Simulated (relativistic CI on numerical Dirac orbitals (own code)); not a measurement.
# Ions with 13 electrons, Ta LXI to Pa LXXIX

Method of calculation: Dirac-Coulomb-Breit CI, KLI orbitals optimised for each configuration, a model potential for QED, unscaled Slater integrals (own radial code, finite nucleus).

Configurations in the expansion (outside the closed core [Ne]): 3s2 3p, 3s 3p2, 3s2 3d, 3p3, 3s 3p 3d, 3p2 3d, 3p 3d2, 3d3. Double excitations out of closed p, d and f shells are left out; levels of such configurations are missing from the list, as are those of other unlisted configurations, and high levels can miss mixing partners.

Energies above each ion's lowest level, in eV. Levels are followed by their leading LS label, which can pass from one level to another where the coupling changes.

| Ion | 3s2 3p 2P°_1/2 | 3s 3p2 4P_1/2 | 3s2 3p 2P°_3/2 | 3s 3p2 4P_3/2 | 3s 3p2 2D_5/2 |
| --- | --- | --- | --- | --- | --- |
| Ta LXI | 0 | 165.14 | 340.8 | 475.14 | 493.31 |
| W LXII | 0 | 168.82 | 363.65 | 501.03 | 519.56 |
| Re LXIII | 0 | 172.56 | 387.75 | 528.21 | 547.12 |
| Os LXIV | 0 | 176.33 | 413.16 | 556.73 | 576.01 |
| Ir LXV | 0 | 180.17 | 439.93 | 586.69 | 606.34 |
| Pt LXVI | 0 | 184.05 | 468.13 | 618.11 | 638.14 |
| Au LXVII | 0 | 188 | 497.83 | 651.09 | 671.48 |
| Hg LXVIII | 0 | 191.98 | 529.08 | 685.66 | 706.44 |
| Tl LXIX | 0 | 196.04 | 561.97 | 721.93 | 743.09 |
| Pb LXX | 0 | 200.14 | 596.57 | 759.96 | 781.49 |
| Bi LXXI | 0 | 204.3 | 632.95 | 799.83 | 821.74 |
| At LXXIII | 0 | 212.81 | 711.43 | 885.44 | 908.11 |
| Rn LXXIV | 0 | 217 | 753.68 | 931.19 | 954.24 |
| Fr LXXV | 0 | 221.4 | 798.09 | 979.29 | 1002.7 |
| Ra LXXVI | 0 | 225.82 | 844.74 | 1029.7 | 1053.5 |
| Ac LXXVII | 0 | 230.41 | 893.75 | 1082.6 | 1106.8 |
| Th LXXVIII | 0 | 234.8 | 945.2 | 1137.7 | 1162.3 |
| Pa LXXIX | 0 | 239.57 | 999.27 | 1195.8 | 1220.8 |

The lowest level keeps the configuration 3s2 3p and J = 1/2 throughout.

Between Z = 88 and 91 the energy of 3s 3p2 4P_1/2 follows a local power law Z^1.8. For orientation: electrostatic splittings inside a shell grow about linearly with the screened charge, excitations that change n as its square, and fine structure as its fourth power; written in Z itself the exponents are larger, since the screened charge grows faster in proportion.

Cost: 18 timed runs behind this needed 0.31 to 0.34 s of wall time each (median 0.31 s), on one thread of Arm Neoverse N1. The hosts were shared, so the times are rough.
